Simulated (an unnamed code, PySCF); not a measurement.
Gas-phase reaction 2 R1 → P1 + P2, each structure at its B3LYP-D3(BJ)/def2-TZVP stationary point, reached from a drawn start (curvature not checked).
P1, I3Ti (SMILES [I][Ti]([I])[I]) (charge 0, multiplicity 2):
```xyz
4

Ti     0.0001     0.0000    -0.0010
I      2.5648    -0.0098    -0.0088
I     -1.2738     2.2259    -0.0016
I     -1.2909    -2.2161     0.0113
```
R1, I2Ti (SMILES [I][Ti][I]) (charge 0, multiplicity 3):
```xyz
3

Ti     0.000     0.000    -0.002
I      2.614    -0.004     0.012
I     -2.614     0.004    -0.010
```
P2, ITi (SMILES [Ti][I]) (charge 0, multiplicity 4, Z-matrix in Å and degrees):
```
Ti
I 1 2.6419
```

P less R. No zero-point or thermal terms; open shells are unrestricted; no spin–orbit coupling. The spin states of the d-block species are the ones drawn and need not be the lowest.

Correlated levels freeze the cores. In cc and def2 sets filled d and f shells under p-block atoms count as core.

The values were computed with the unnamed code; PySCF for the D3/D4 terms. Each number belongs to the level named beside it. Elements past Kr take the def2 small-core potentials, without spin–orbit coupling.

```
level                    reaction energy (kJ/mol)
-----------------------  ------------------------
BLYP/def2-TZVPP                              39.6
BLYP-D3(BJ)/def2-TZVPP                       23.4
B3LYP/def2-TZVPP                             69.4
BHLYP/def2-TZVPP                            124.2
CAM-B3LYP/def2-TZVPP                         94.3
CAM-B3LYP-D4/def2-TZVPP                      85.9
B2PLYP-D4/def2-TZVPP                         66.9
SCS-MP2/def2-QZVPP                          100.4
CCSD(T)/def2-TZVPP                              …
```

Task: Complete the blanks.

Result: 
- CCSD(T)/def2-TZVPP, reaction energy (kJ/mol): 93.1
